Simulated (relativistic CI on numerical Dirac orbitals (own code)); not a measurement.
Radial Dirac CI calculation of Mt: levels, rates and radial parameters.

Command:

```sh
python run_levels.py task.json out
```

Input:

```
atom Mt  Z=109  charge=0  electrons=109
nucleus A=277  rms_radius_fm=6.0196
hamiltonian dirac-coulomb  breit=on  qed=on  c_scale=1
orbitals kli  potential=per-configuration
slater_scale 0.85
correlation p86
mixing on
configurations
  [Rn] 5f14 6d7 7s2
  [Rn] 5f14 6d8 7s
  [Rn] 5f14 6d9
  [Rn] 5f14 6d7 7s 7p
  [Rn] 5f14 6d6 7s2 7p
  [Rn] 5f14 6d5 7s2 7p2
  [Rn] 5f14 6d7 7s 7d
  [Rn] 5f14 6d7 7p2
  [Rn] 5f14 6d8 7p
  [Rn] 5f14 6d6 7s2 8s
  [Rn] 5f14 6d7 7s 8s
  [Rn] 5f14 6d6 7s2 8p
  [Rn] 5f14 6d8 7d
  [Rn] 5f14 6d6 7s2 7d
  [Rn] 5f14 6d6 7s2 9s
  [Rn] 5f14 6d6 6f 7s2
  [Rn] 5f14 6d6 7s2 9p
  [Rn] 5f14 6d6 7s 7p2
  [Rn] 5f14 6d6 7s2 8d
  [Rn] 5f14 6d7 7s 8p
  [Rn] 5f14 6d6 7s2 10s
  [Rn] 5f14 6d6 7s2 7f
  [Rn] 5f14 5g 6d6 7s2
  [Rn] 5f14 6d6 7s2 10p
  [Rn] 5f14 6d6 7s2 9d
  [Rn] 5f14 6d6 7s2 10d
  [Rn] 5f14 6d7 7d2
  [Rn] 5f14 6d5 7s2 7d2
  [Rn] 5f14 6d8 8s
  [Rn] 5f14 6d7 7s 9s
  [Rn] 5f14 6d7 6f 7s
  [Rn] 5f14 6d7 7s 9p
  [Rn] 5f14 6d7 7s 8d
  [Rn] 5f14 6d8 8p
  [Rn] 5f14 6d7 7s 10s
  [Rn] 5f14 6d7 7s 7f
  [Rn] 5f14 5g 6d7 7s
  [Rn] 5f14 6d7 7s 10p
  [Rn] 5f14 6d7 7s 9d
end
```

Hardware: one thread of Neoverse-N1, on a shared host. Rates were computed among at most 500 levels.

(1) How large is the problem, and how long does it take?

## Answers

(1) 10275 determinants at the lowest M give 10275 levels; 420 SCF iterations in all; about 28 s of CPU and 0.62 GiB at the peak.
